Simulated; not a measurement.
## Ligand exchange: C2H4ClI + Sn(CH3)2Cl2 → CHCl2I + Sn(CH3)3Cl

Species: C2H4ClI `CC(Cl)I`, singlet; Sn(CH3)2Cl2 (dimethyltin dichloride), singlet; CHCl2I (dichloroiodomethane) `ClC(Cl)I`, singlet; Sn(CH3)3Cl, singlet. The partners trade CH3 for Cl: C–CH3 and Sn–Cl bonds give way to C–Cl and Sn–CH3.

Shapes, held fixed at every level: PBE0-D4/def2-TZVP. Programs: an electronic-structure code. The zero-point and thermal change to 298 K, harmonic and unscaled (PBE0-D4/def2-TZVP), is -6.6 kJ/mol.

| level | kind | ΔH(298 K) (kJ/mol) | less CCSD(T)/def2-TZVPP |
| --- | --- | --- | --- |
| HF/def2-SVP | Hartree–Fock | +204.4 | +43.5 |
| PBE-D4/def2-TZVPP | GGA | +154.4 | -6.5 |
| r2SCAN-D4/def2-TZVPP | meta-GGA | +166.4 | +5.5 |
| r2SCAN0-D4/def2-TZVPP | global hybrid | +170.8 | +9.9 |
| MP2/def2-TZVPP | perturbation theory | +161.4 | +0.5 |
| CCSD(T)/def2-SVP | coupled cluster or CI | +179.8 | +18.9 |
| CCSD/def2-SVP | coupled cluster or CI | +182.5 | +21.6 |
| CCSD(T)/def2-TZVPP | coupled cluster or CI | +160.9 | 0.0 |

The highest level, CCSD(T)/def2-TZVPP, gives ΔH(298 K) = +160.9 kJ/mol; the levels span +154.4 to +204.4. The column of differences is taken from that level and isn't an error. No measured value is set beside it here. For atoms past krypton def2 sets carry core potentials with scalar relativity. Outer-core shells of I, Sn are correlated, in sets that cover them unevenly.

Run times: 24 timed runs behind this (inputs of 5 to 14 atoms) took 2.2 s to 2.7 min of wall time each (median 9.8 s), on 2 to 4 threads of AMD EPYC 7R13 (where recorded), plus one NVIDIA H100 GPU for 12 of the runs. Some hosts and some GPUs were shared, and the program was a development build.
